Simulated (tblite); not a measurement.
Compound: C₅H₇ClF₂ (charge +1 and doublet state).
Z-matrix (Å and degrees, GFN2-xTB geometry), rows numbered from 1:
```
C 
C   1  1.3357
C   2  1.4897  1  125.82
Cl  3  1.7880  2  114.75  1    21.86
C   3  1.5222  2  115.77  1   153.39
C   5  1.5480  3  111.59  2   -62.12
F   6  1.3340  5  108.78  3  -171.54
F   6  1.3449  5  110.34  3   -53.54
H   1  1.0792  2  121.43  3  -173.86
H   1  1.0800  2  122.45  3     5.87
H   2  1.0846  1  120.07  3  -176.79
H   3  1.1096  2  104.85  1   -90.27
H   5  1.0918  3  111.14  2    58.41
H   5  1.0942  3  110.84  2   179.26
H   6  1.1041  5  112.73  3    67.30
```

Method: GFN2-xTB as coded in tblite; computed harmonic values from a numerical Hessian at the method's own geometry, unscaled. Against measured fundamentals such values can be off by several per cent, at times by over 20. One conformer, not necessarily the lowest. Open shells enter through the occupations alone, without spin polarisation, and single modes of such species can be off by tens of per cent.

Harmonic wavenumbers (cm⁻¹): 36.9, 61.2, 107.1, 159.1, 205.1, 271.4, 330.8, 401.7, 455.8, 499.0, 524.1, 622.5, 696.7, 848.2, 862.2, 874.1, 933.5, 961.7, 1002.8, 1014.6, 1049.2, 1064.2, 1091.7, 1103.9, 1170.8, 1210.9, 1237.3, 1243.2, 1277.7, 1338.9, 1413.6, 1531.6, 2734.1, 2846.0, 2980.8, 2999.1, 3030.4, 3076.4, 3107.2.

A = 2542, B = 1114, C = 952.5 MHz; mass 140.020 u (most abundant isotopes); point group C1, symmetry number 1; spin multiplicity 2.

Task: Zero-point energy?

Result: Half the sum of the wavenumbers: 23188 cm⁻¹ = 66.30 kcal/mol.

Task: What is S at 298.15 K and 1 bar for an ideal gas of classical rigid rotors and harmonic oscillators?

Result: Translation 40.75, rotation 29.17, vibration 25.78, spin (R ln 2) 1.38: S = 97.1 cal/(mol K).

Task: And Cp and H(298.15 K) − H(0)?

Result: Cp = 33.72 cal/(mol K), of which vibrations give 25.77 (their classical limit is 39 R = 77.5); H(298.15 K) − H(0) = 6.28 kcal/mol without the zero-point energy, 3.91 from vibrations.

Task: Which modes carry the vibrational entropy at 298.15 K?

Result: 36.9 cm⁻¹: 5.42; 61.2 cm⁻¹: 4.42; 107.1 cm⁻¹: 3.32; 159.1 cm⁻¹: 2.56; 205.1 cm⁻¹: 2.09; 271.4 cm⁻¹: 1.59 cal/(mol K); the other 33 give 6.39 together.

Task: Blend soft modes into free rotors: weight 1/[1 + (100 cm⁻¹/ν̃)⁴] for the oscillator and the rest for a rotor with moment μB/(μ + B), μ = h/(8π²ν), B = 10⁻⁴⁴ kg m². What vibrational entropy results?

Result: 23.05 cal/(mol K) in place of 25.78, which changes −T·S at 298.15 K by +0.81 kcal/mol.

Hindered rotation and anharmonicity are outside this model. Other conformers, if any are populated, would add a mixing term that is left out. The structure is chiral; the term R ln 2 for an equal mix with its mirror image is left out.

The GFN2-xTB harmonic vibrations run behind this (15 atoms in its input) took 0.33 s (wall time) on one thread of AMD EPYC 9R45, with a peak memory of 0.18 GiB. The host was shared with other jobs, which can slow a run.
